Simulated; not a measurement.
A relaxation, step by step

C₂H₇BO₂, closed shell, PBE0-D4/def2-TZVP. Settings:

```yaml
hamiltonian: {xc: pbe0, dispersion: d4}
relax: {f_tol: 0.005, max_steps: 200}
```

Start, a step off a saddle point along its unstable mode:

B1  (-0.266, 0.883, -0.739)
O2  (0.336, -0.698, -0.707)
C3  (-0.369, -1.650, 0.124)
O4  (-0.902, 1.243, 0.430)
C5  (0.540, 1.468, 0.450)
H6  (0.881, -0.181, -0.298)
H7  (-0.475, 1.174, -1.877)
H8  (-1.298, -1.957, -0.368)
H9  (0.278, -2.515, 0.241)
H10  (-0.614, -1.203, 1.083)
H11  (1.006, 0.953, 1.313)
H12  (0.883, 2.484, 0.347)
(Å)

| step | energy less the last (meV) | largest force component (eV/Å) |
| --- | --- | --- |
| 1 | 1099.6 | 6.689 |
| 2 | 351.5 | 1.259 |
| 3 | 212.6 | 0.998 |
| 4 | 149.4 | 0.993 |
| 5 | 89.2 | 1.211 |
| 6 | 60.5 | 0.743 |
| 7 | 51.9 | 0.520 |
| 8 | 32.6 | 0.244 |
| 9 | 21.7 | 0.197 |
| 10 | 14.8 | 0.279 |
| 11 | 7.3 | 0.160 |
| 12 | 2.3 | 0.061 |
| 13 (rejected trial) | 3.7 | 0.142 |
| 14 | 1.3 | 0.014 |
| 15 | 0.7 | 0.027 |
| 16 | 0.2 | 0.024 |
| 17 | 0.1 | 0.015 |
| 18 | 0.0 | 0.009 |
| 19 | 0.0 | 0.006 |
| 20 | 0.0 | 0.002 |

Step 10, positions (Å) and forces (eV/Å):

| atom | x | y | z | Fx | Fy | Fz |
| --- | --- | --- | --- | --- | --- | --- |
| B1 | -0.186 | 0.807 | -0.522 | 0.025 | 0.047 | 0.019 |
| O2 | 0.465 | -0.708 | -0.467 | -0.093 | -0.279 | 0.098 |
| C3 | -0.488 | -1.718 | -0.041 | 0.001 | 0.266 | -0.116 |
| O4 | -0.655 | 1.162 | 0.754 | 0.139 | 0.128 | -0.019 |
| C5 | 0.606 | 1.788 | 0.356 | -0.062 | -0.121 | 0.021 |
| H6 | 1.214 | -0.678 | 0.146 | -0.178 | 0.014 | -0.054 |
| H7 | -0.798 | 0.834 | -1.559 | 0.085 | 0.008 | 0.134 |
| H8 | -1.253 | -1.758 | -0.823 | 0.195 | 0.036 | 0.208 |
| H9 | 0.028 | -2.675 | 0.030 | -0.002 | 0.001 | 0.000 |
| H10 | -0.931 | -1.421 | 0.916 | 0.070 | -0.049 | -0.188 |
| H11 | 1.456 | 1.496 | 0.990 | -0.165 | 0.051 | -0.131 |
| H12 | 0.541 | 2.869 | 0.220 | -0.012 | -0.100 | 0.027 |

Last step (20):

B1  (-0.198, 0.792, -0.437)
O2  (0.477, -0.709, -0.364)
C3  (-0.491, -1.743, -0.107)
O4  (-0.553, 1.208, 0.858)
C5  (0.643, 1.831, 0.304)
H6  (1.107, -0.669, 0.368)
H7  (-0.894, 0.758, -1.411)
H8  (-1.163, -1.744, -0.961)
H9  (0.025, -2.700, -0.032)
H10  (-1.044, -1.515, 0.805)
H11  (1.555, 1.593, 0.857)
H12  (0.537, 2.898, 0.119)
(Å)

The run took about 27 s on 4 CPU threads of an Intel Xeon 6975P-C (shared host).
